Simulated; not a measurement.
Intended: CdCl₂ (SMILES [Cl][Cd][Cl]), singlet, at a GFN2-xTB geometry (such geometries of metal compounds can be far from the true shape) (core potentials on Cd), HF/def2-SVP.

Here is a job for the program.
Input:
```yaml
crystal:
  periodic: [false, false, false]
  atoms:
    - {symbol: Cd, position_ang: [-0.74967901, 0.34751899, -0.59431193]}
    - {symbol: Cl, position_ang: [3.39437372, 0.18763590, -1.71105923]}
    - {symbol: Cl, position_ang: [-1.27763300, -1.16886598, 3.38911643]}
basis:
  gaussian:
    orbitals: def2-SVP
hamiltonian:
  xc: hf
```

What the program printed (banner, timings and long lists left out):

```
Functional definition: HF
646 factors; integrals over basis functions are off by at most 2.5e-4 eV
mean field evaluation 1: about -29527.6946 eV, gradient 2.9e1 eV
mean field evaluation 2: about -29527.6959 eV, gradient 2.9e1 eV
mean field evaluation 4: about -29531.0065 eV, gradient 1.1e1 eV
mean field evaluation 8: about -29533.1512 eV, gradient 1.5e0 eV
mean field evaluation 16: about -29533.2128 eV, gradient 1.7e-4 eV
mean field evaluation 32: about -29531.8462 eV, gradient 1.2e1 eV
mean field evaluation 64: about -29527.1966 eV, gradient 2.1e0 eV
mean field evaluation 96: about -29527.3108 eV, gradient 1.3e1 eV
mean field evaluation 128: about -29532.3550 eV, gradient 1.3e1 eV
mean field evaluation 160: about -29521.5001 eV, gradient 2.0e1 eV
mean field evaluation 192: about -29531.1462 eV, gradient 4.2e-1 eV
mean field evaluation 224: about -29533.2122 eV, gradient 2.8e-1 eV
mean field -29533.21277195 eV, -1085.3255510387 hartree, gradient 4.6e-5 eV, S^2 0.000000; 1 other end points of the search recorded, 0 dependent functions left out
reference -29533.21277195 eV, -1085.3255510387 hartree; 27, 27 occupied and 40, 40 virtual orbitals, 646 factors
Total energy: -29533.21277195 eV, -1085.3255510387 hartree
```

Task: Find the mistake and give the fix.

Result: Coordinates in bohr were typed under position_ang. The run ends without an error, but with the wrong result: -1085.32555 Eh against -1085.60762 Eh for the correct input (177.0 kcal/mol). Mend: convert them to ångström.
Input:
```diff
   atoms:
-    - {symbol: Cd, position_ang: [-0.74967901, 0.34751899, -0.59431193]}
-    - {symbol: Cl, position_ang: [3.39437372, 0.18763590, -1.71105923]}
-    - {symbol: Cl, position_ang: [-1.27763300, -1.16886598, 3.38911643]}
+    - {symbol: Cd, position_ang: [-0.39671305, 0.18389913, -0.31449633]}
+    - {symbol: Cl, position_ang: [1.79622522, 0.09929264, -0.90545355]}
+    - {symbol: Cl, position_ang: [-0.67609427, -0.61853724, 1.79344318]}
 basis:
```
